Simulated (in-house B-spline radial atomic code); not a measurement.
Settings and results of a run for Os2+. Level of theory: scalar-relativistic (X2C) PW91, spin-polarised, spherical fractional occupations, Fermi nucleus of rms radius 5.4126 fm; calculated with a radial B-spline atomic code at the basis-set limit.

Command:
```bash
python run_scf.py task.json out
```
Settings (nuclear radius in fm, mass in u):
```
Z                76
configuration    [Xe] 4f14 5d6
hamiltonian      x2c
method           pw91,pw91
spin_polarised   True
nucleus          fermi
rms_radius       5.4126
atomic_mass      191.96148
speed_of_light   137.035999084
```

Output (hartree, bohr):
```
 radial grid: 78 intervals, B-splines of order 8, outer radius 53.7037 bohr

 iter        energy (Eh)    residual
    1      -17255.266202    5.64e-01
    2      -17256.023005    1.44e-01
    3      -17256.348975    3.72e-02
    4      -17256.380223    1.25e-02
    5      -17256.377182    1.80e-02
    6      -17256.383430    6.65e-04
    7      -17256.383445    2.54e-04
    8      -17256.383446    1.12e-04
    9      -17256.383447    1.90e-06
   10      -17256.383447    1.41e-07

 total energy                    -17256.38345
 kinetic                           19597.7222
 electron-nucleus                 -43212.8183
 Hartree                            6704.7632
 exchange-correlation               -346.0506

 orbital      occ     eigenvalue          <r>       <r^2>       <1/r>       r_max
 1s up      1.000     -2705.9881    0.0169158 0.000402259     99.7376     0.01006
 1s down    1.000     -2705.9884    0.0169158 0.000402259     99.7377     0.01006
 2s up      1.000      -471.7412    0.0740804  0.00655693     23.3451     0.06323
 2s down    1.000      -471.7328      0.07408  0.00655688     23.3453     0.06323
 2p up      3.000      -412.4782    0.0666798  0.00545055     19.3362     0.05157
 2p down    3.000      -412.4715    0.0666792  0.00545048     19.3363     0.05157
 3s up      1.000      -110.2809     0.193395   0.0429102     8.39066       0.179
 3s down    1.000      -110.2782     0.193393   0.0429089     8.39067       0.179
 3p up      3.000       -92.7790     0.193743   0.0436317     7.32789      0.1771
 3p down    3.000       -92.7759      0.19374   0.0436301     7.32791      0.1771
 3d up      5.000       -72.4769     0.176165   0.0363673     6.81129      0.1443
 3d down    5.000       -72.4711     0.176166   0.0363674     6.81119      0.1444
 4s up      1.000       -23.7649     0.431887     0.21079     3.48733      0.4054
 4s down    1.000       -23.7570     0.431913    0.210805     3.48685      0.4054
 4p up      3.000       -17.9898     0.458542    0.239326     3.06793      0.4248
 4p down    3.000       -17.9825     0.458534    0.239294     3.06765      0.4248
 4d up      5.000       -10.6295     0.489313    0.277307     2.71127       0.435
 4d down    5.000       -10.6208      0.48913     0.27702     2.71171      0.4351
 5s up      1.000        -4.0093      1.01031     1.14637     1.35622      0.9167
 5s down    1.000        -3.9427      1.00426     1.13267     1.36679       0.913
 5p up      3.000        -2.5420      1.17058      1.5507     1.13023       1.033
 5p down    3.000        -2.4564      1.16236     1.53001      1.1409       1.027
 4f up      7.000        -2.5413     0.558188     0.38505     2.23689      0.4057
 4f down    7.000        -2.5263     0.555296    0.379914     2.24343      0.4056
 5d up      5.000        -0.8843      1.68976      3.3368    0.767506       1.353
 5d down    1.000        -0.7822      1.71649     3.47804    0.762526       1.343
```


One-electron X2C: radii and densities carry no picture-change correction, so inner-shell <1/r> comes out high (for 1s by about 2 % at Z = 33, 5 % at 54, 10 % at 75, 30 % at 118) and <r> low.

Time and hardware: the run behind this took 0.19 s of wall time on one thread (processor not recorded).
